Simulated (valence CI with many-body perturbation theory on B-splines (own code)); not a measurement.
## Hyperfine factors and g values of Mc CXI

Computed by valence CI with perturbative core correlation (CI+MBPT): three valence electrons over a frozen Dirac-Fock core [He], a basis of 11 s, 11 p, 10 d, 8 f, 5 g, 2 h functions for each j, with the one-electron correlation potential Σ1 (screened to all orders), the two-electron term Σ2, the three-electron term Σ3, Breit, model QED; selected single and double excitations, second order for the rest, scaled by the run's own slope (own B-spline code, finite nucleus).

The last digits are not significant, and no measured levels were compared; by estimate large intervals hold to a few tenths of a per cent, small ones and those within an open d or f shell to about a per cent. The start configuration was taken from a lighter ion of the sequence.

A/g_I is the dipole constant over the nuclear g factor μ/I (μ in nuclear magnetons, uniformly magnetised nucleus), B/Q the quadrupole constant per barn. Both hold the static response of the core; the bare values leave it out. Large factors of s and p1/2 electrons are usually good to 5 to 10 %; those of open d and f shells near neutrality can be off by tens of per cent, and small factors of p3/2, d and f electrons come from cancelling terms and can be off by a factor of two or in sign, in half-filled shells by more. B is blank for J = 1/2, where it vanishes, and for nearly pure S terms. Energies count from the lowest level.

Levels are named by their leading jj configuration (3d3/2^4 stands for four electrons in 3d with j = 3/2), which in mixed levels can hold well under half, so a name can repeat and another be missing. Letters in brackets count levels of one name in rising energy.

```
                     Level  E (eV)      g  A/g_I (MHz)  A/g_I bare  B/Q (MHz/b)  B/Q bare
        (2s^2 2p1/2) J=1/2       0  0.512     1.42e+08    1.42e+08                       
        (2s 2p1/2^2) J=1/2     470  1.868     3.23e+08    3.19e+08                       
        (2s^2 2p3/2) J=3/2   13332  1.241      3750000     3820000      8410000   8420000
(2s 2p1/2 2p3/2) J=3/2 [a]   13595  1.555     6.48e+07    6.41e+07      6440000   6440000
    (2s 2p1/2 2p3/2) J=5/2   13626  1.220     9.56e+07    9.50e+07      7980000   7990000
(2s 2p1/2 2p3/2) J=3/2 [b]   13789  0.911      3820000     4280000      3930000   3930000
    (2s 2p1/2 2p3/2) J=1/2   13796  1.274    -1.49e+08   -1.48e+08                       
     (2p1/2^2 2p3/2) J=3/2   14260  1.244      3530000     3720000      8260000   8270000
        (2s 2p3/2^2) J=5/2   26972  1.361     6.82e+07    6.77e+07       401000    401000
        (2s 2p3/2^2) J=1/2   27189  1.846     3.26e+08    3.23e+08                       
        (2s 2p3/2^2) J=3/2   27193  1.118    -6.09e+07   -6.01e+07      -332000   -332000
     (2p1/2 2p3/2^2) J=3/2   27479  1.387    -2.44e+07   -2.41e+07       166000    166000
     (2p1/2 2p3/2^2) J=5/2   27487  1.095     3.15e+07    3.16e+07        -9410     -9420
     (2p1/2 2p3/2^2) J=1/2   27612  0.511     1.43e+08    1.43e+08                       
           (2s^2 3s) J=1/2   33697  1.938     9.61e+07    9.54e+07                       
        (2s^2 3p1/2) J=1/2   33829  0.625     4.47e+07    4.46e+07                       
   (2s 2p1/2 3s) J=1/2 [a]   33942  2.324     2.05e+08    2.03e+08                       
       (2s 2p1/2 3s) J=3/2   33968  1.437     1.88e+08    1.86e+08      -275000   -276000
(2s 2p1/2 3p1/2) J=1/2 [a]   34041  0.173      7030000     7810000                       
   (2s 2p1/2 3s) J=1/2 [b]   34061  0.527     1.68e+08    1.68e+08                       
    (2s 2p1/2 3p1/2) J=3/2   34063  0.991     1.71e+08    1.70e+08      -256000   -257000
(2s 2p1/2 3p1/2) J=1/2 [b]   34205  1.812     3.31e+08    3.28e+08                       
        (2p1/2^2 3s) J=1/2   34501  1.942     9.53e+07    9.44e+07                       
     (2p1/2^2 3p1/2) J=1/2   34581  0.603     4.53e+07    4.52e+07                       
        (2s^2 3p3/2) J=3/2   37772  1.292      1220000     1260000      2890000   2890000
        (2s^2 3d3/2) J=3/2   37862  0.760       829000      833000       576000    578000
(2s 2p1/2 3p3/2) J=3/2 [a]   38013  1.400     1.76e+07    1.73e+07      2820000   2820000
    (2s 2p1/2 3p3/2) J=5/2   38042  1.250     9.45e+07    9.38e+07      2610000   2610000
(2s 2p1/2 3p3/2) J=3/2 [b]   38058  1.153     4.70e+07    4.68e+07       834000    835000
    (2s 2p1/2 3p3/2) J=1/2   38064  1.363    -1.54e+08   -1.53e+08                       
(2s 2p1/2 3d3/2) J=3/2 [a]   38091  0.591    -1.87e+07   -1.84e+07       544000    546000
    (2s 2p1/2 3d3/2) J=5/2   38120  0.931     9.42e+07    9.35e+07       312000    314000
(2s 2p1/2 3d3/2) J=3/2 [b]   38140  1.042     8.22e+07    8.14e+07       328000    329000
    (2s 2p1/2 3d3/2) J=1/2   38148  0.472    -1.55e+08   -1.54e+08                       
     (2p1/2^2 3p3/2) J=3/2   38543  1.291      1110000     1160000      2840000   2840000
     (2p1/2^2 3d3/2) J=3/2   38612  0.758       662000      660000       546000    548000
        (2s^2 3d5/2) J=5/2   38644  1.162       248000      247000       522000    524000
(2s 2p1/2 3d5/2) J=5/2 [a]   38873  1.284     1.87e+07    1.84e+07       515000    517000
    (2s 2p1/2 3d5/2) J=7/2   38902  1.169     6.72e+07    6.67e+07       246000    247000
(2s 2p1/2 3d5/2) J=5/2 [b]   38920  1.042      8630000     8710000       592000    594000
```

The calculation behind this took 1.8 min (wall time) on one thread of AMD EPYC 7R43 (Zen 3). The host was shared with other jobs, which can slow a run.
